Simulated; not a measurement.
Starting geometry of a relaxation: [H6NSi2]− (intended: bonds 6 H–Si, 2 N–Si), flat 2D drawing taken as the geometry.

```xyz
9

Si     1.4437    -0.0746     0.0000
N      0.0003    -0.9080     0.0000
Si    -1.4431    -0.0746     0.0000
H      2.7371     0.6721     0.0000
H      2.1958    -1.3773     0.0000
H      0.6929     1.2257     0.0000
H     -2.7454     0.6773     0.0000
H     -2.1892    -1.3669     0.0000
H     -0.6920     1.2264     0.0000
```
Charge -1, spin multiplicity 1.

Q: What does the optimisation end at, by PBE0/def2-TZVPD, restricted?

A: After 8 energy evaluations the energy has fallen by 17.3 kcal/mol and the intended bonds are there. The end point (C2v): saddle of order 3, 1487i, 1109i, 344i cm⁻¹. The lowest imaginary mode moves mainly the six hydrogens (H4, H7, H5, H8, H6, H9), out of the plane. The symmetry of the start probably held the run here.
Followed downhill from there, the structure relaxes by a further 133.1 kcal/mol and now the bonds are those of the previous point (now against before: H–Si 1.51/1.52 against 1.54/1.55/1.60 Å; N–Si 1.64 against 1.70 Å; sorted bond angles differing by up to 69°). The end point (Cs, and C2v to the precision given below): minimum.

Final geometry:
Distances (Å): Si1–N2 1.643, Si1–H4 1.513, Si1–H5 1.521, Si1–H6 1.521, N2–Si3 1.643, Si3–H7 1.513, Si3–H8 1.521, Si3–H9 1.521; angles (°): N2–Si1–H4 113.4, N2–Si1–H5 117.3, N2–Si1–H6 117.3, H4–Si1–H5 102.4, H4–Si1–H6 102.4, H5–Si1–H6 101.9, Si1–N2–Si3 142.2, N2–Si3–H7 113.4, N2–Si3–H8 117.3, N2–Si3–H9 117.3, H7–Si3–H8 102.4, H7–Si3–H9 102.4, H8–Si3–H9 101.9.

The drop is so large because both silicon atoms go from planar four-coordination to roughly tetrahedral; the restricted solution is stable at both end points. Bonds are judged by distance (1.2 times the sum of covalent radii, 1.32 for bridging hydrogen, 1.5 where pieces are held stiffly; atoms across a flat four-ring of two O, N, S or halogen bridges, and doubly bridged s-block atoms, are not joined).
